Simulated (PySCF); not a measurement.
PySCF job for Al(Me)2(H) cation (C2H7Al), SMILES [CH3][AlH][CH3] (connectivity only; charge and spin as stated), charge +1, multiplicity 2, M06-2X/def2-TZVPD. Geometry: PBE0-D3(BJ)/def2-SVP. The multiplicity is an assumed one; other spin states were not compared. The isomer is the one that the SMILES or the coordinates give; other isomers of the formula were not compared.

```python
import numpy as np
from pyscf import gto, scf, dft, lo
from pyscf.data import radii
from pyscf.prop.polarizability import uks as pol

mol = gto.M(
    atom='''
    Al    0.70519718    0.09595113    0.00000000
    C    -0.58837962   -1.68730545   -0.00000000
    H    -0.16692245   -2.07738488   -0.93971203
    H    -1.64113260   -1.38791880    0.00000001
    H    -0.16692244   -2.07738488    0.93971203
    C    -0.57627879    1.54570340   -0.00000000
    H     0.02649784    2.47290003    0.00000000
    H    -1.21433596    1.52415783    0.89722471
    H    -1.21433597    1.52415783   -0.89722471
    H     2.19753868   -0.37627950   -0.00000001
    ''',
    basis='def2-TZVPD',
    charge=1,
    spin=1,
    max_memory=1600,
    verbose=4,
)
mf = dft.UKS(mol, xc='m06-2x').density_fit(auxbasis='def2-universal-jkfit')
mf.grids.level = 4
mf.conv_tol = 1e-10
mf.max_cycle = 100
mf.kernel()
fine, coarse = mf.grids, dft.Grids(mol).set(level=1).build(with_non0tab=True)
for _ in range(3):  # follow internal instabilities
    mf.grids = coarse
    mo, _, stable, _ = mf.stability(return_status=True, nroots=4)
    mf.grids = fine
    if stable:
        break
    mf.kernel(mf.make_rdm1(mo, mf.mo_occ))
mf.analyze()

# [left out here: the lines that compute and print the populations, bond orders and multipoles]
```

Output:

```
[...]
spin_pop of  6 H 3s        0.00005
spin_pop of  6 H 2px       0.00002
spin_pop of  6 H 2py      -0.00002
spin_pop of  6 H 2pz       0.00000
spin_pop of  6 H 3px       0.00020
spin_pop of  6 H 3py       0.00001
spin_pop of  6 H 3pz       0.00001
spin_pop of  7 H 1s       -0.00413
spin_pop of  7 H 2s       -0.00001
spin_pop of  7 H 3s        0.00002
spin_pop of  7 H 2px       0.00000
spin_pop of  7 H 2py       0.00005
spin_pop of  7 H 2pz      -0.00000
spin_pop of  7 H 3px       0.00001
spin_pop of  7 H 3py       0.00005
spin_pop of  7 H 3pz       0.00000
spin_pop of  8 H 1s       -0.00413
spin_pop of  8 H 2s       -0.00001
spin_pop of  8 H 3s        0.00002
spin_pop of  8 H 2px       0.00000
spin_pop of  8 H 2py       0.00005
spin_pop of  8 H 2pz      -0.00000
spin_pop of  8 H 3px       0.00001
spin_pop of  8 H 3py       0.00005
spin_pop of  8 H 3pz       0.00000
spin_pop of  9 H 1s        0.01687
spin_pop of  9 H 2s        0.00008
spin_pop of  9 H 3s        0.00010
spin_pop of  9 H 2px       0.00019
spin_pop of  9 H 2py       0.00021
spin_pop of  9 H 2pz       0.00000
spin_pop of  9 H 3px      -0.00001
spin_pop of  9 H 3py       0.00045
spin_pop of  9 H 3pz       0.00000
 [note: PySCF takes these on meta-Lowdin orbitals]
 ** Mulliken Spin Density (per atom)  **
spin density of  0 Al =      0.08994
spin density of  1 C =      0.80243
spin density of  2 H =     -0.01122
spin density of  3 H =     -0.02402
spin density of  4 H =     -0.01122
spin density of  5 C =      0.12896
spin density of  6 H =      0.01529
spin density of  7 H =     -0.00402
spin density of  8 H =     -0.00402
spin density of  9 H =      0.01787
 ** Mulliken pop alpha/beta on meta-lowdin orthogonal AOs **
 ** Mulliken pop       alpha | beta **
pop of  0 Al 1s        0.99999 | 0.99999
pop of  0 Al 2s        0.99975 | 0.99975
pop of  0 Al 3s        0.47916 | 0.50721
pop of  0 Al 4s        0.00345 | 0.00328
pop of  0 Al 5s        0.00015 | 0.00015
pop of  0 Al 6s        0.00016 | 0.00014
pop of  0 Al 2px       0.99996 | 0.99995
pop of  0 Al 2py       0.99994 | 0.99991
pop of  0 Al 2pz       0.99990 | 0.99989
pop of  0 Al 3px       0.34251 | 0.32253
pop of  0 Al 3py       0.21925 | 0.13008
pop of  0 Al 3pz       0.03426 | 0.03464
pop of  0 Al 4px       0.00633 | 0.00567
pop of  0 Al 4py       0.00404 | 0.00195
pop of  0 Al 4pz       0.00090 | 0.00084
pop of  0 Al 5px       0.00086 | 0.00073
pop of  0 Al 5py       0.00036 | 0.00019
pop of  0 Al 5pz       0.00021 | 0.00019
pop of  0 Al 6px       0.00007 | 0.00007
pop of  0 Al 6py       0.00012 | 0.00007
pop of  0 Al 6pz       0.00004 | 0.00004
pop of  0 Al 3dxy      0.00428 | 0.00040
pop of  0 Al 3dyz      0.00026 | 0.00025
pop of  0 Al 3dz^2     0.00148 | 0.00076
pop of  0 Al 3dxz      0.00036 | 0.00036
pop of  0 Al 3dx2-y2    0.00115 | 0.00092
pop of  0 Al 4dxy      0.00039 | 0.00010
pop of  0 Al 4dyz      0.00006 | 0.00005
pop of  0 Al 4dz^2     0.00002 | 0.00002
pop of  0 Al 4dxz      0.00002 | 0.00001
pop of  0 Al 4dx2-y2    0.00043 | 0.00037
pop of  0 Al 5dxy      0.00062 | 0.00036
pop of  0 Al 5dyz      0.00044 | 0.00038
pop of  0 Al 5dz^2     0.00013 | 0.00012
pop of  0 Al 5dxz      0.00021 | 0.00019
pop of  0 Al 5dx2-y2    0.00140 | 0.00124
pop of  0 Al 4f-3      0.00008 | 0.00009
pop of  0 Al 4f-2      0.00001 | 0.00001
pop of  0 Al 4f-1      0.00007 | 0.00005
pop of  0 Al 4f+0      0.00001 | 0.00001
pop of  0 Al 4f+1      0.00005 | 0.00004
pop of  0 Al 4f+2      0.00007 | 0.00008
pop of  0 Al 4f+3      0.00024 | 0.00013
pop of  1 C 1s        0.99997 | 0.99997
pop of  1 C 2s        0.57834 | 0.54511
pop of  1 C 3s        0.00080 | 0.00092
pop of  1 C 4s        0.00109 | 0.00052
pop of  1 C 5s        0.00015 | 0.00006
pop of  1 C 6s        0.00008 | 0.00009
pop of  1 C 2px       0.63008 | 0.50669
pop of  1 C 2py       0.74901 | 0.12909
pop of  1 C 2pz       0.58873 | 0.56547
pop of  1 C 3px       0.00111 | 0.00098
pop of  1 C 3py       0.00114 | 0.00078
pop of  1 C 3pz       0.00112 | 0.00091
pop of  1 C 4px       0.00047 | 0.00017
pop of  1 C 4py       0.00037 | 0.00006
pop of  1 C 4pz       0.00016 | 0.00009
pop of  1 C 3dxy      0.00124 | 0.00038
pop of  1 C 3dyz      0.00003 | 0.00006
pop of  1 C 3dz^2     0.00080 | 0.00076
pop of  1 C 3dxz      0.00138 | 0.00139
pop of  1 C 3dx2-y2    0.00021 | 0.00041
pop of  1 C 4dxy      0.00018 | 0.00019
pop of  1 C 4dyz      0.00036 | 0.00039
pop of  1 C 4dz^2     0.00015 | 0.00019
pop of  1 C 4dxz      0.00000 | 0.00000
pop of  1 C 4dx2-y2    0.00036 | 0.00037
pop of  1 C 5dxy      0.00010 | 0.00006
pop of  1 C 5dyz      0.00014 | 0.00012
pop of  1 C 5dz^2     0.00015 | 0.00014
pop of  1 C 5dxz      0.00003 | 0.00003
pop of  1 C 5dx2-y2    0.00019 | 0.00018
pop of  1 C 4f-3      0.00008 | 0.00008
pop of  1 C 4f-2      0.00002 | 0.00002
pop of  1 C 4f-1      0.00029 | 0.00024
pop of  1 C 4f+0      0.00001 | 0.00002
pop of  1 C 4f+1      0.00032 | 0.00031
pop of  1 C 4f+2      0.00000 | 0.00001
pop of  1 C 4f+3      0.00017 | 0.00012
pop of  2 H 1s        0.39433 | 0.40598
pop of  2 H 2s        0.00212 | 0.00212
pop of  2 H 3s        0.00155 | 0.00139
pop of  2 H 2px       0.00019 | 0.00017
pop of  2 H 2py       0.00048 | 0.00048
pop of  2 H 2pz       0.00058 | 0.00058
pop of  2 H 3px       0.00055 | 0.00045
pop of  2 H 3py       0.00021 | 0.00016
pop of  2 H 3pz       0.00021 | 0.00012
pop of  3 H 1s        0.38972 | 0.41394
pop of  3 H 2s        0.00225 | 0.00235
pop of  3 H 3s        0.00174 | 0.00159
pop of  3 H 2px       0.00074 | 0.00084
pop of  3 H 2py       0.00009 | 0.00003
pop of  3 H 2pz       0.00024 | 0.00021
pop of  3 H 3px       0.00012 | 0.00008
pop of  3 H 3py       0.00033 | 0.00027
pop of  3 H 3pz       0.00042 | 0.00035
pop of  4 H 1s        0.39433 | 0.40598
pop of  4 H 2s        0.00212 | 0.00212
pop of  4 H 3s        0.00155 | 0.00139
pop of  4 H 2px       0.00019 | 0.00017
pop of  4 H 2py       0.00048 | 0.00048
pop of  4 H 2pz       0.00058 | 0.00058
pop of  4 H 3px       0.00055 | 0.00045
pop of  4 H 3py       0.00021 | 0.00016
pop of  4 H 3pz       0.00021 | 0.00012
pop of  5 C 1s        0.99997 | 0.99997
pop of  5 C 2s        0.54533 | 0.53348
pop of  5 C 3s        0.00057 | 0.00058
pop of  5 C 4s        0.00134 | 0.00105
pop of  5 C 5s        0.00019 | 0.00013
pop of  5 C 6s        0.00007 | 0.00006
pop of  5 C 2px       0.60082 | 0.57620
pop of  5 C 2py       0.62169 | 0.53560
pop of  5 C 2pz       0.58146 | 0.57642
pop of  5 C 3px       0.00056 | 0.00057
pop of  5 C 3py       0.00067 | 0.00049
pop of  5 C 3pz       0.00021 | 0.00019
pop of  5 C 4px       0.00035 | 0.00011
pop of  5 C 4py       0.00011 | 0.00006
pop of  5 C 4pz       0.00008 | 0.00007
pop of  5 C 3dxy      0.00085 | 0.00054
pop of  5 C 3dyz      0.00030 | 0.00029
pop of  5 C 3dz^2     0.00072 | 0.00067
pop of  5 C 3dxz      0.00028 | 0.00030
pop of  5 C 3dx2-y2    0.00009 | 0.00011
pop of  5 C 4dxy      0.00020 | 0.00019
pop of  5 C 4dyz      0.00014 | 0.00014
pop of  5 C 4dz^2     0.00011 | 0.00010
pop of  5 C 4dxz      0.00034 | 0.00036
pop of  5 C 4dx2-y2    0.00041 | 0.00038
pop of  5 C 5dxy      0.00010 | 0.00008
pop of  5 C 5dyz      0.00002 | 0.00002
pop of  5 C 5dz^2     0.00018 | 0.00010
pop of  5 C 5dxz      0.00006 | 0.00006
pop of  5 C 5dx2-y2    0.00008 | 0.00006
pop of  5 C 4f-3      0.00003 | 0.00001
pop of  5 C 4f-2      0.00000 | 0.00000
pop of  5 C 4f-1      0.00002 | 0.00002
pop of  5 C 4f+0      0.00000 | 0.00000
pop of  5 C 4f+1      0.00059 | 0.00058
pop of  5 C 4f+2      0.00002 | 0.00002
pop of  5 C 4f+3      0.00030 | 0.00025
pop of  6 H 1s        0.41643 | 0.40157
pop of  6 H 2s        0.00167 | 0.00152
pop of  6 H 3s        0.00124 | 0.00119
pop of  6 H 2px       0.00012 | 0.00009
pop of  6 H 2py       0.00062 | 0.00064
pop of  6 H 2pz       0.00004 | 0.00004
pop of  6 H 3px       0.00040 | 0.00020
pop of  6 H 3py       0.00010 | 0.00009
pop of  6 H 3pz       0.00019 | 0.00018
pop of  7 H 1s        0.40960 | 0.41373
pop of  7 H 2s        0.00163 | 0.00164
pop of  7 H 3s        0.00128 | 0.00126
pop of  7 H 2px       0.00034 | 0.00033
pop of  7 H 2py       0.00013 | 0.00008
pop of  7 H 2pz       0.00030 | 0.00031
pop of  7 H 3px       0.00016 | 0.00015
pop of  7 H 3py       0.00029 | 0.00023
pop of  7 H 3pz       0.00015 | 0.00015
pop of  8 H 1s        0.40960 | 0.41373
pop of  8 H 2s        0.00163 | 0.00164
pop of  8 H 3s        0.00128 | 0.00126
pop of  8 H 2px       0.00034 | 0.00033
pop of  8 H 2py       0.00013 | 0.00008
pop of  8 H 2pz       0.00030 | 0.00031
pop of  8 H 3px       0.00016 | 0.00015
pop of  8 H 3py       0.00029 | 0.00023
pop of  8 H 3pz       0.00015 | 0.00015
pop of  9 H 1s        0.52921 | 0.51234
pop of  9 H 2s        0.00201 | 0.00193
pop of  9 H 3s        0.00015 | 0.00005
pop of  9 H 2px       0.00253 | 0.00234
pop of  9 H 2py       0.00052 | 0.00031
pop of  9 H 2pz       0.00002 | 0.00002
pop of  9 H 3px       0.00007 | 0.00008
pop of  9 H 3py       0.00054 | 0.00009
pop of  9 H 3pz       0.00003 | 0.00003
In total            16.00000 | 15.00000
 [note: PySCF takes these on meta-Lowdin orbitals]
 ** Mulliken atomic charges   ( Nelec_alpha | Nelec_beta ) **
charge of  0Al =      0.88354  (     6.10320      6.01326 )
charge of  1C =     -0.31523  (     3.55883      2.75640 )
charge of  2H =      0.18832  (     0.40023      0.41145 )
charge of  3H =      0.18469  (     0.39564      0.41967 )
charge of  4H =      0.18832  (     0.40023      0.41145 )
charge of  5C =     -0.58753  (     3.35825      3.22929 )
charge of  6H =      0.17368  (     0.42080      0.40552 )
charge of  7H =      0.16824  (     0.41387      0.41789 )
charge of  8H =      0.16824  (     0.41387      0.41789 )
charge of  9H =     -0.05227  (     0.53507      0.51720 )

WARN: System has nonzero charge 1; the dipole moment is origin-dependent.
Location of origin: [0. 0. 0.]

Dipole moment(X, Y, Z, Debye):  0.09032, -1.44872,  0.00000
Mulliken charges [ 0.6325 -0.8374  0.3569  0.3935  0.3569 -0.9058  0.3099  0.3377  0.3377
  0.0182] spin [ 0.1456  0.7992 -0.024  -0.0305 -0.024   0.1355  0.0109 -0.0139 -0.0139
  0.0153]
lowdin charges [ 0.8553  0.056   0.0621  0.0618  0.0621 -0.164   0.0411  0.042   0.042
 -0.0583] spin [ 0.1469  0.6281  0.033   0.0192  0.033   0.1092  0.0167 -0.0011 -0.0011
  0.0162]
meta_lowdin charges [ 0.8835 -0.3152  0.1883  0.1847  0.1883 -0.5875  0.1737  0.1682  0.1682
 -0.0523] spin [ 0.0899  0.8024 -0.0112 -0.024  -0.0112  0.129   0.0153 -0.004  -0.004
  0.0179]
bond order Al1-C2: Mayer 0.454, Wiberg (Lowdin) 0.671
bond order Al1-H3: Mayer 0.033, Wiberg (Lowdin) 0.133
bond order C2-H3: Mayer 0.861, Wiberg (Lowdin) 0.937
bond order C2-H4: Mayer 0.817, Wiberg (Lowdin) 0.955
bond order H3-H4: Mayer 0.047, Wiberg (Lowdin) 0.115
bond order Al1-H5: Mayer 0.033, Wiberg (Lowdin) 0.133
bond order C2-H5: Mayer 0.861, Wiberg (Lowdin) 0.937
bond order H3-H5: Mayer 0.050, Wiberg (Lowdin) 0.116
bond order H4-H5: Mayer 0.047, Wiberg (Lowdin) 0.115
bond order Al1-C6: Mayer 0.951, Wiberg (Lowdin) 1.024
bond order C2-C6: Mayer 0.050, Wiberg (Lowdin) 0.193
bond order Al1-H7: Mayer 0.056, Wiberg (Lowdin) 0.176
bond order C6-H7: Mayer 0.871, Wiberg (Lowdin) 0.938
bond order Al1-H8: Mayer 0.036, Wiberg (Lowdin) 0.166
bond order C6-H8: Mayer 0.905, Wiberg (Lowdin) 0.943
bond order H7-H8: Mayer 0.023, Wiberg (Lowdin) 0.123
bond order Al1-H9: Mayer 0.036, Wiberg (Lowdin) 0.166
bond order C6-H9: Mayer 0.905, Wiberg (Lowdin) 0.943
bond order H7-H9: Mayer 0.023, Wiberg (Lowdin) 0.123
bond order H8-H9: Mayer 0.034, Wiberg (Lowdin) 0.124
bond order Al1-H10: Mayer 0.919, Wiberg (Lowdin) 0.848
bond order C2-H10: Mayer 0.010, Wiberg (Lowdin) 0.115
bond order C6-H10: Mayer 0.025, Wiberg (Lowdin) 0.112
dipole / D [ 0.0903 -1.4487  0.    ] traceless quadrupole (Buckingham) / D A [[-3.8319  2.9903  0.    ]
 [ 2.9903  6.1495 -0.    ]
 [ 0.     -0.     -2.3176]]
ESP charges [ 0.9051 -0.4202  0.2326  0.2271  0.2326 -0.5941  0.2076  0.1775  0.1775
 -0.1457]
Isotropic polarizability 53.3519697616
Polarizability anisotropy 28.3775353627
 [note: PySCF takes this from the diagonal elements only; the xy element, -4.39 bohr^3, is left out, so the full anisotropy is larger]
```

The run converged.

Cost: around 8 core-minutes (rough).
